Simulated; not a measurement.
Problem. These are the eigenvalues of the occupied orbitals of an atom or ion with whole-number occupations (eV). Method: Dirac Kohn-Sham, exchange-only PBE, spin-unpolarised, spherical densities, finite nucleus; Fermi nuclear charge, rms radius of each element as measured or else 0.836 A^(1/3) + 0.57 fm; computed with a radial shooting solver on a logarithmic mesh with Libxc functionals.

1s1/2: -200926.8
2s1/2: -41189.99
2p1/2: -40239.02
2p3/2: -28225.47
3s1/2: -11085.49
3p1/2: -10597.44
3p3/2: -7684.266
3d3/2: -6897.768
3d5/2: -6411.895
4s1/2: -3197.859
4p1/2: -2953.760
4p3/2: -2119.071
4d3/2: -1735.046
4d5/2: -1603.004
4f5/2: -1099.707
4f7/2: -1060.632
5s1/2: -848.1644
5p1/2: -737.2360
5p3/2: -495.2240
5d3/2: -332.5578
5d5/2: -298.7390
6s1/2: -165.5165
6p1/2: -124.4036
5f5/2: -105.8417
5f7/2: -98.4713
6p3/2: -71.8546
6d3/2: -24.3430
6d5/2: -19.9419
7s1/2: -19.4505
7p1/2: -10.3542
7p3/2: -5.2941
7d3/2: -0.4768
7d5/2: -0.4250

Which element is it, and in what charge state? The configuration may be excited. Open shells, if any, are shared by 2j + 1.

Solution. Z = 114, flerovium, charge 0: Fl in [Rn] 5f14 6d10 7s1 7p2 7d1. The list shows which subshells hold electrons but not how many an open one holds; the 1s level, -7383.9 hartree, gives Z - s = 121.5 by -(Z - s)^2/2, which with screening and relativity narrows Z to a few neighbours, and the depths of the outer levels then fix element, charge and occupations together.

Cost: the run behind this took 0.2 s of wall time on one thread (processor not recorded).
